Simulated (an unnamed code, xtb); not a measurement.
**Ligand exchange: HBr + C3H4F2 → CH4 + C2HBrF2**

Species: HBr (hydrogen bromide), singlet; C3H4F2 `C/C(F)=C/F`, singlet; CH4 (methane) `C`, singlet; C2HBrF2 `F/C=C(\F)Br`, singlet. The partners trade Br for CH3: H–Br and C–CH3 bonds give way to H–CH3 and C–Br.

Shapes, held fixed at every level: PBE0-D4/def2-TZVP. Programs: unnamed code, xtb 6.7.1. Electronic energies: no zero-point or thermal term.

| level | kind | ΔE (kJ/mol) | less CCSD(T)/def2-TZVPP |
| --- | --- | --- | --- |
| GFN2-xTB | semi-empirical | +40.9 | -2.5 |
| HF/def2-TZVPP | Hartree–Fock | +57.6 | +14.2 |
| r2SCAN-D4/def2-TZVPP | meta-GGA | +38.4 | -5.0 |
| PBE0-D4/def2-TZVPP | global hybrid | +41.8 | -1.6 |
| wB97M-V/def2-TZVPP | range-separated hybrid | +43.3 | -0.1 |
| wB97X-V/def2-TZVPP | range-separated hybrid | +43.5 | +0.1 |
| MP2/def2-TZVPP | perturbation theory | +39.3 | -4.1 |
| CCSD(T)/def2-TZVPP | coupled cluster or CI | +43.4 | 0.0 |

The highest level, CCSD(T)/def2-TZVPP, gives ΔE = +43.4 kJ/mol; the levels span +38.4 to +57.6. The column of differences is taken from that level and isn't an error. No measured value is set beside it here. Relativity is left out for Br. Outer-core shells of Br are correlated, in sets that cover them unevenly.
